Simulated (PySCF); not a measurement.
N-methylbut-3-yn-1-amine (C5H9N), SMILES C#CCCNC.

Geometry optimised at B3LYP-D3(BJ)/def2-SVP. One conformer was computed; it need not be the lowest.

Two levels are set side by side: PBE/def2-TZVP (PySCF) and B3LYP/def2-TZVP (PySCF). Same geometry, gas phase. Differences are taken from unrounded values.

| quantity | B3LYP |
|---|---|
| orbital gap (eV) | 6.97 |
| highest occupied level (eV) | -6.39 |
| lowest empty level (eV) | 0.57 |
| dipole moment (D) | 1.21 |
| mean polarisability (bohr³) | 68.6 |

### Question
What does PBE give, and how far is it from B3LYP? (An estimate is asked for; the answer gives what the named calculation found.)

### Answer

```
quantity                       PBE  PBE minus B3LYP
---------------------------  -----  ---------------
orbital gap (eV)              5.16            -1.81
highest occupied level (eV)  -5.19             1.20
lowest empty level (eV)      -0.03            -0.60
dipole moment (D)             1.23             0.02
mean polarisability (bohr³)   70.6              2.0
```

PBE's occupied levels lie high since its potential decays too fast outside the molecule; exact exchange lowers them and widens the gap. Differences between two approximate levels are no errors against the true value.

Rough cost on one machine, each run with all the roots and properties that it gave: B3LYP against PBE within a factor of 2.
